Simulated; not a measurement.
Species: Ts-. Configuration: [Rn] 5f14 6d10 7s2 7p6.

All-electron calculation, scalar-relativistic Kohn-Sham, LDA (Slater exchange, VWN5 correlation), spin-unpolarised, spherical densities, finite nucleus; Fermi nuclear charge, rms radius 6.13 fm (estimated from 0.836 A^(1/3) + 0.57 fm); hard spherical wall at 4 bohr. Program: a radial shooting solver on a logarithmic mesh with Libxc functionals.

Energy parts (Ry):
part                        energy
total                 -105724.7464
kinetic                146049.2175
electron-nucleus      -287431.4104
Hartree                 37096.7151
exchange-correlation    -1439.2685

Orbitals (lengths in bohr, moments of r in powers of bohr; r(max) is where P^2 peaks; r(90%) holds 90 % of the orbital's charge):
orbital  occ.  eigenvalue (Ry)    r(max)  r(90%)
1s          2        -15956.32  0.004623  0.0173
2s          2        -3323.590   0.03129  0.0601
2p          6        -2410.464   0.02997  0.0647
3s          2        -900.2590   0.09156   0.147
3p          6        -658.2584    0.1018   0.166
3d         10        -524.9435   0.08482   0.159
4s          2        -262.7659    0.2034   0.303
4p          6        -184.6276    0.2320   0.348
4d         10        -134.0581    0.2352   0.367
4f         14        -88.88200    0.1972   0.358
5s          2        -70.95093    0.4029   0.582
5p          6        -44.54673    0.4683   0.686
5d         10        -25.77792    0.5138   0.781
5f         14         -8.86812    0.5558   0.932
6s          2        -13.75403    0.7831    1.15
6p          6         -6.18621    0.9540    1.45
6d         10         -0.94173     1.185    2.01
6f          0          2.23321     2.313    3.14
7s          2         -0.55204     1.698    2.65
7p          6          0.89218     2.298    3.12
7d          0          2.26773     2.776    3.33

The highest occupied level is 7p at 12.139 eV. The electron density at the nucleus is 6.484e+07 e/bohr^3 (large components only). The pressure on the wall is 229 GPa.

The calculation behind this needed 0.23 s on one thread (processor not recorded).
